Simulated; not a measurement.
A set of 12 reactions (substitution), with CCSD(T)/CBS values in kJ/mol:

```json
{"reaction": "`COB(F)Br` + `[SiH3][SiH2][TeH]` → `C[Te][SiH2][SiH3]` + `OB(F)Br`", "ΔE": "-62.2"}
{"reaction": "`[CH3][AlH][O][SiH3]` + `[AlH2][SeH]` → `C[Se][AlH2]` + `[AlH2][O][SiH3]`", "ΔE": "58.4"}
{"reaction": "`NC(O)(F)F` + CH₃OH → `COC(O)(F)F` + NH₃", "ΔE": "-15.2"}
{"reaction": "`C[SiH]1NB1O` + `[OH][Ti]([SH])([Cl])[Cl]` → `C[S][Ti]([OH])([Cl])[Cl]` + `OB1N[SiH2]1`", "ΔE": "50.1"}
{"reaction": "`C[SiH](C)O[SiH3]` + `CCCC(=O)O` → `CCCC(=O)OC` + `C[SiH2]O[SiH3]`", "ΔE": "90.2"}
{"reaction": "`OC[SiH2]O[SiH3]` + `N=CS` → `N=CSCO` + `[SiH3]O[SiH3]`", "ΔE": "16.0"}
{"reaction": "`C[CH]([AlH2])[GeH3]` + `O[SiH](O)S` → `CS[SiH](O)O` + `[AlH2][CH2][GeH3]`", "ΔE": "-8.9"}
{"reaction": "`C[C]1(F)[NH][AlH]1` + `C[SiH2]O` → `CO[SiH2]C` + `F[CH]1[NH][AlH]1`", "ΔE": "76.7"}
{"reaction": "`CSC(C)(C)C` + `SBCl` → `CSBCl` + `CSC(C)C`", "ΔE": "18.1"}
{"reaction": "`C[O][Sc]([F])[F]` + `FCN[SiH3]` → `CN([SiH3])CF` + `[OH][Sc]([F])[F]`", "ΔE": "-20.4"}
{"reaction": "`BB(C)Cl` + `[OH][SnH2][SH]` → `C[O][SnH2][SH]` + `BBCl`", "ΔE": "117.0"}
{"reaction": "`O=C(O)C(=O)O` + `O[SiH3]` → `O=C(O)O[SiH3]` + `O=CO`", "ΔE": "-37.5"}
```

Program: an electronic-structure code. Geometries: PBE0-D4/def2-TZVP. ΔE: electronic, gas phase. CCSD(T)/CBS adds triple-zeta CCSD(T) − MP2 to the extrapolated MP2 energy (def2 sets, frozen cores). This one scheme is used for every species. Functionals use def2-TZVPP. B3LYP here is the variant with VWN-RPA as its local correlation; programs differ in this. Elements past krypton have def2 core potentials. For Br, Ge, Sc, Se, Sn, Te, Ti outer-core shells are correlated without core-valence functions, which leaves a few kJ/mol of doubt a bond. Scalar relativity is left out up to krypton. One conformer a species, not always the lowest.

**Question.** Give the mean, mean absolute and largest difference (level minus CCSD(T)/CBS, kJ/mol) for: PBE-D4, r2SCAN-D4, PBE0-D4, ωB97M-V, B2PLYP, r2SCAN, PBE0, B3LYP, MP2/def2-TZVPP, SCS-MP2/def2-TZVPP, SCS-MP2/def2-QZVPP, HF/CBS(def2), MP2/CBS(def2), CCSD/CBS(def2). (Estimate.)

**Answer.** The calculation gave: 
| level | mean | mean absolute | largest |
| --- | --- | --- | --- |
| PBE-D4 | -0.7 | 2.9 | -8.8 |
| r2SCAN-D4 | 0.3 | 3.4 | 5.3 |
| PBE0-D4 | 0.0 | 2.8 | -6.2 |
| ωB97M-V | 0.8 | 2.7 | 7.3 |
| B2PLYP | -1.0 | 3.6 | 7.3 |
| r2SCAN | 0.4 | 3.7 | -6.1 |
| PBE0 | 0.1 | 4.2 | -10.0 |
| B3LYP | -1.2 | 6.5 | -13.7 |
| MP2/def2-TZVPP | 0.4 | 2.6 | 4.8 |
| SCS-MP2/def2-TZVPP | -1.2 | 2.0 | -5.3 |
| SCS-MP2/def2-QZVPP | -1.1 | 1.6 | -4.4 |
| HF/CBS(def2) | -3.8 | 11.2 | -20.9 |
| MP2/CBS(def2) | 0.6 | 3.6 | -8.8 |
| CCSD/CBS(def2) | 0.4 | 1.6 | 3.4 |

The largest T1 diagnostic in the set is 0.026, for `[OH][Ti]([SH])([Cl])[Cl]` (customary mark 0.02).

CCSD(T)/CBS is a level of theory with its own doubt, and the functionals carry their triple-zeta basis error, so these figures describe this set and don't rank the functionals.

Wall times of runs on species here (4 to 18 atoms): PBE-D4/def2-TZVPP single point (48 runs), 0.85 to 6.5 s each on 2 to 4 threads, plus one NVIDIA H100 GPU for 5 of the runs; r2SCAN-D4/def2-TZVPP single point (48 runs), 1.2 to 9 s each on 2 to 4 threads, plus one NVIDIA H100 GPU for 5 of the runs; wB97M-V/def2-TZVPP single point (48 runs), 1.9 to 23 s each on 2 to 4 threads, plus one NVIDIA H100 GPU for 5 of the runs; MP2/def2-QZVPP single point (40 runs), 4.1 to 52 s each on 2 to 4 threads, plus one NVIDIA H100 GPU for 6 of the runs; PBE0-D4/def2-TZVP relaxation (48 runs), 2.4 s to 1.8 min each on 2 to 4 threads, plus one NVIDIA H100 GPU for 6 of the runs; PBE0-D4/def2-TZVP vibrational analysis (34 runs), 7.5 s to 6.1 min each on 2 to 4 threads. They ran on various AMD EPYC, Arm Neoverse and Intel Xeon processors (where recorded). Some hosts and some GPUs were shared, so the times are rough. The program was a development build.
